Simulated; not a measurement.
A structure relaxed at PBE0-D4/def2-TZVP, charge 0, multiplicity 1:

| atom | x (Å) | y (Å) | z (Å) |
| --- | --- | --- | --- |
| C1 | 0.559 | 0.647 | -1.512 |
| B2 | -0.255 | 0.719 | -0.200 |
| Sn3 | -0.190 | -0.903 | 1.365 |
| Cl4 | -1.950 | -0.535 | 2.879 |
| H5 | 1.410 | -0.034 | -1.536 |
| H6 | -0.177 | 0.255 | -2.238 |
| H7 | 0.849 | 1.626 | -1.902 |
| H8 | -1.007 | 1.628 | -0.002 |
| H9 | 1.213 | -0.907 | 2.344 |
| H10 | -0.452 | -2.496 | 0.801 |

Q: Give its formula and SMILES.

A: CH6BClSn, `C[BH][SnH2][Cl]`.

Q: Summarise the bond lengths by kind.

A: 1 × B–C 1.545 Å; 3 × C–H 1.091 to 1.106 Å; 1 × B–Sn 2.255 Å; 1 × B–H 1.196 Å; 1 × Cl–Sn 2.351 Å; 2 × H–Sn 1.710 to 1.711 Å.

All numbers were calculated with an electronic-structure code.

Wall time of a run on this molecule: PBE0-D4/def2-TZVP vibrational analysis, 73 s. It ran on 4 threads of Intel Xeon 6975P-C. Shared host; development build.
